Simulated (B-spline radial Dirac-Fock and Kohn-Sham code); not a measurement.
## Compton profile of Hs

System: neutral hassium, [Rn] 5f14 6d6 7s2 (predicted ground configuration).

The computed values come from a B-spline atomic structure program: the impulse approximation on configuration-average Dirac-Fock orbitals. pz is in atomic units of momentum; subshell profiles are per electron, for a selection of subshells; open shells are spread over both j values by their weights.

```
 pz   J total   J 4f5/2   J 5s1/2   J 5p1/2   J 7s1/2
0.3     11.70    0.0354     0.166     0.110     0.681
0.4     11.14    0.0354     0.164     0.110     0.437
0.5     10.67    0.0354     0.162     0.109     0.257
0.6     10.27    0.0354     0.159     0.109     0.145
0.8     9.599    0.0354     0.152     0.109    0.0611
  1     8.928    0.0354     0.143     0.109    0.0518
1.2     8.226    0.0354     0.133     0.108    0.0503
1.4     7.548    0.0354     0.122     0.107    0.0427
1.6     6.946    0.0354     0.111     0.105    0.0317
1.8     6.442    0.0354    0.0998     0.103    0.0213
  2     6.036    0.0354    0.0886    0.0997    0.0135
2.5     5.325    0.0354    0.0633    0.0897   0.00509
  3     4.809    0.0354    0.0438    0.0767   0.00414
  4     3.816    0.0354    0.0239    0.0478   0.00312
  5     2.929    0.0351    0.0201    0.0253   0.00125
  7     1.929    0.0334    0.0172   0.00992  0.000519
 10     1.300    0.0268   0.00518   0.00830  0.000228
 15    0.6948    0.0129   0.00271   0.00167  6.89e-05
 20    0.4058   0.00485   0.00118   0.00103  3.42e-05
 30    0.1693  0.000605  0.000268  0.000374  6.59e-06
 40   0.08433  8.61e-05  0.000193  7.60e-05  4.86e-06
 60   0.02873  3.24e-06  2.35e-05  5.32e-05    < 1e-6
100  0.007422    < 1e-6  7.63e-06  1.52e-05    < 1e-6
```

**Question.** What is the peak value J(0), and which subshell contributes most to it?

**Answer.** J(0) = 12.91. The 7s1/2 subshell gives the largest part, 19 %.

Mean momentum ⟨p⟩ by subshell (a.u.): 1s1/2 159, 2s1/2 56.1, 2p1/2 71.7, 2p3/2 50.1, 3s1/2 26.6, 3p1/2 31.5, 3p3/2 25.1, 3d3/2 30.1, 3d5/2 28.6, 4s1/2 14.3, 4p1/2 16.2, 4p3/2 13.6, 4d3/2 15.4, 4d5/2 14.7, 4f5/2 16.5, 4f7/2 16.2, 5s1/2 7.61, 5p1/2 8.25, 5p3/2 7.00, 5d3/2 7.33, 5d5/2 7.01, 5f5/2 6.49, 5f7/2 6.32, 6s1/2 3.43, 6p1/2 3.52, 6p3/2 2.74, 6d3/2 2.15, 6d5/2 1.95, 7s1/2 0.948.
